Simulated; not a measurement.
# C7Si7H20 nanodot (charge 0, multiplicity 1)

These are PBE0-D3(BJ)/def2-SVP // PBE-D3(BJ)/def2-SVP in values and carry that method's errors.

| Item | Result |
|---|---|
| HOMO | -7.57 eV |
| dipole moment | 1.69 D |
| LUMO | 0.13 eV |
| HOMO–LUMO gap | 7.69 eV |
| vertical ionisation energy (Delta-SCF) | 8.93 eV |
| total energy | -2303.4668 Ha |
| cost | about 30 core-minutes (a rough figure) |

```xyz
34

C     -1.6240     0.5433     0.5435
Si    -0.5305    -0.5305     1.6745
Si    -0.5305     1.6744    -0.5303
C      0.5433    -1.6240     0.5435
C      0.5434     0.5434    -1.6239
Si     1.6743    -0.5305    -0.5303
Si    -2.7447    -0.5395    -0.5396
C     -1.6263    -1.6263    -1.6260
Si    -0.5395    -2.7447    -0.5396
Si    -0.5397    -0.5396    -2.7445
C      0.5754     0.5754     2.7491
C      0.5753     2.7493     0.5753
Si     1.6871     1.6870     1.6869
C      2.7493     0.5753     0.5753
H     -2.2701     1.1850     1.1852
H     -1.4026    -1.4026     2.5474
H     -1.4026     2.5471    -1.4025
H      1.1849    -2.2701     1.1851
H      1.1851     1.1851    -2.2699
H      2.5471    -1.4026    -1.4025
H     -3.6335     0.3210    -1.4045
H     -3.6346    -1.4037     0.3203
H     -2.2688    -2.2688    -2.2687
H      0.3210    -3.6335    -1.4045
H     -1.4037    -3.6346     0.3203
H      0.3204    -1.4043    -3.6338
H     -1.4043     0.3204    -3.6338
H     -0.0648     1.1991     3.4106
H      1.1991    -0.0648     3.4105
H     -0.0650     3.4105     1.1991
H      1.1988     3.4106    -0.0651
H      2.5594     2.5594     2.5592
H      3.4105    -0.0650     1.1991
H      3.4107     1.1988    -0.0652
```
Charge 0, spin multiplicity 1.
